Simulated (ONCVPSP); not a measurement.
# Pseudopotential generation for tellurium (Te): ONCV, PBE, scalar-relativistic.

The input file (ONCVPSP 4.0.1):

```
# ATOM AND REFERENCE CONFIGURATION
# atsym  z   nc   nv     iexc    psfile
  Te 52.00    9    2        4      upf
#
#   n    l    f
    1    0    2.00
    2    0    2.00
    2    1    6.00
    3    0    2.00
    3    1    6.00
    3    2   10.00
    4    0    2.00
    4    1    6.00
    4    2   10.00
    5    0    2.00
    5    1    4.00
#
# PSEUDOPOTENTIAL AND OPTIMIZATION
# lmax
    2
#
#   l,   rc,      ep,       ncon, nbas, qcut
    0    1.65    0.00    4    9    4.70
    1    1.65    0.00    4    8    5.30
    2    1.65    0.16    4    9    5.40
#
# LOCAL POTENTIAL
# lloc, lpopt,  rc(5),   dvloc0
    1    5    1.65    0.00
#
# VANDERBILT-KLEINMAN-BYLANDER PROJECTORs
# l, nproj, debl
    0    1    3.40
    1    0    2.50
    2    1    2.80
#
# MODEL CORE CHARGE
# icmod, fcfact, rcfact
    0    0.00    0.00
#
# LOG DERIVATIVE ANALYSIS
# epsh1, epsh2, depsh
   -2.00    5.00    0.02
#
# OUTPUT GRID
# rlmax, drl
    6.00    0.01
#
# TEST CONFIGURATIONS
# ncnf
    4
# nvcnf
#   n    l    f
    2
    5    0    2.00
    5    1    3.00
#
    2
    5    0    2.00
    5    1    2.00
#
    2
    5    0    2.00
    5    1    1.00
#
    2
    5    0    2.00
    5    1    3.50
#
```

Command:

```bash
oncvpsp.x < Te.dat > Te.out
```

Resulting log (shortened: citation, most of the input echo, consistency checks and plot data are left out):

```
ONCVPSP  (Optimized Norm-Conservinng Vanderbilt PSeudopotential)
scalar-relativistic version 4.0.1

#   n    l    f        energy (Ha)
    1    0    2.00    -1.1623554E+03
    2    0    2.00    -1.7824669E+02
    2    1    6.00    -1.6000618E+02
    3    0    2.00    -3.5471808E+01
    3    1    6.00    -2.9543182E+01
    3    2   10.00    -2.0581524E+01
    4    0    2.00    -6.0411404E+00
    4    1    6.00    -4.2044566E+00
    4    2   10.00    -1.5307180E+00
    5    0    2.00    -5.5523108E-01
    5    1    4.00    -2.1877984E-01

Reference configufation results
  iterations    25
  all-electron total energy (Ha)   -6.79448158D+03

Begin loop to  construct optimized pseudo wave functions
and semi-local pseudopoentials for all angular momenta

Calculating optimized projector #   1

 for l=   0

    Fraction of norm inside rc  0.281144
    Optimizing pswf for qcut=   4.69 a_B^-1,  ecut=  11.01 Ha
    Residual kinetic energy error=  2.03D-04 Ha
 ERROR pspot:  first pseudo wave function has node,          program will stop
 ERROR pspot: try changing psp parameters for this l
```

The run stopped because the optimised pseudo-wave of the first projector has a node, so the radial equation cannot be inverted for a potential.

The run took about 0.25 s on one core of a shared server CPU.
